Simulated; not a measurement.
Cost and result for the atomization energy of `C[SiH](O)S[SiH3]` (13 atoms, 12 bonds).

```tsv
atom	x (Å)	y (Å)	z (Å)
C1	-1.5140	1.1487	-1.4568
Si2	-0.4058	-0.0823	-0.6176
O3	-1.2196	-1.1648	0.3190
S4	0.9793	1.0593	0.5528
Si5	1.9917	-0.5783	1.4825
H6	-0.9322	1.8083	-2.1052
H7	-2.2552	0.6295	-2.0697
H8	-2.0412	1.7692	-0.7281
H9	0.3243	-0.9297	-1.5875
H10	-1.6540	-0.8280	1.1048
H11	3.2945	-0.0555	1.9621
H12	1.2231	-1.1026	2.6393
H13	2.2092	-1.6738	0.5044
```

Charge 0, multiplicity 1. All single points use the PBE0-D4/def2-TZVP geometry. It is one conformer, not always the lowest. Program: an electronic-structure code. All runs use 4 threads of an Intel Xeon 6975P-C on a shared host. Times are those of one run each, without the atoms' runs, and a repeat can differ threefold. Electronic energies, without spin–orbit coupling; frozen cores. CCSD(T)/CBS adds CCSD(T) − MP2 in def2-TZVPP to the MP2 limit, and its time is that of the two runs behind it. T1 = 0.011. B3LYP takes the VWN-RPA correlation (the form of Gaussian; ORCA's B3LYP/G). HSE06 is the plane-wave form, built on full-range PBE exchange.

CCSD(T)/CBS is a level of theory with its own doubt, some kJ/mol a heavy atom from the limit and from the frozen cores, so smaller differences don't rank the functionals.

```json
{"level": "PBE-D4/def2-TZVPP (with forces)", "functions": "300", "wall time": "1.9 s"}
{"level": "HSE06-D4/def2-TZVPP", "functions": "300", "wall time": "2.8 s"}
{"level": "CAM-B3LYP-D4/def2-TZVPP", "functions": "300", "wall time": "3 s"}
{"level": "r2SCAN-D4/def2-TZVPP (with forces)", "functions": "300", "wall time": "3.2 s"}
{"level": "CCSD(T)/def2-SVP", "functions": "122", "wall time": "3.2 s"}
{"level": "r2SCANh-D4/def2-TZVPP", "functions": "300", "wall time": "3.5 s"}
{"level": "B3LYP-D4/def2-TZVPP (with forces)", "functions": "300", "wall time": "3.9 s"}
{"level": "B2PLYP/def2-TZVPP", "functions": "300", "wall time": "4.4 s"}
{"level": "PBE-QIDH/def2-TZVPP", "functions": "300", "wall time": "4.4 s"}
{"level": "ωB97X-V/def2-TZVPP", "functions": "300", "wall time": "5.5 s"}
{"level": "MP2/def2-QZVPP", "functions": "564", "wall time": "19 s"}
{"level": "CCSD(T)/def2-TZVPP", "functions": "300", "wall time": "2.2 min"}
{"level": "CCSD(T)/CBS(def2)", "functions": "–", "wall time": "2.5 min"}
```

(1) What atomization energy does each give, and how far from CCSD(T)/CBS? (Best estimate.)

Answers

(1) The program gave:
```
                             level  atomization (kcal/mol)  difference from CCSD(T)/CBS  per bond
   PBE-D4/def2-TZVPP (with forces)                  1081.8                         -1.3      -0.1
               HSE06-D4/def2-TZVPP                  1072.7                        -10.4      -0.9
           CAM-B3LYP-D4/def2-TZVPP                  1080.3                         -2.8      -0.2
r2SCAN-D4/def2-TZVPP (with forces)                  1082.0                         -1.1      -0.1
                  CCSD(T)/def2-SVP                  1002.8                        -80.3      -6.7
             r2SCANh-D4/def2-TZVPP                  1077.1                         -6.0      -0.5
 B3LYP-D4/def2-TZVPP (with forces)                  1076.1                         -7.0      -0.6
                 B2PLYP/def2-TZVPP                  1063.9                        -19.2      -1.6
               PBE-QIDH/def2-TZVPP                  1069.5                        -13.6      -1.1
                ωB97X-V/def2-TZVPP                  1086.2                          3.1       0.3
                    MP2/def2-QZVPP                  1080.3                         -2.8      -0.2
                CCSD(T)/def2-TZVPP                  1052.9                        -30.2      -2.5
                 CCSD(T)/CBS(def2)                  1083.1                          0.0       0.0
```

In def2-TZVPP, CCSD(T) changes the Hartree–Fock value by +247.9 kcal/mol (the triples alone add +13.3 kcal/mol) and MP2 changes it by +257.4 kcal/mol; breaking electron pairs costs correlation energy, which Hartree–Fock lacks. Leaving LDA and LC-ωPBE aside and taking each functional with its dispersion term where it has one, the values, not all of them listed here, spread over 29.6 kcal/mol, from BHLYP-D4 to ωB97X-V. LDA lies +136.3 kcal/mol from PBE without D4, its usual overbinding. The D4 term adds +13.0 kcal/mol with B3LYP and +6.9 kcal/mol with PBE0; it sums over pairs of atoms, weighted by their polarisabilities, and B3LYP, whose exchange is more repulsive, gets the larger term.
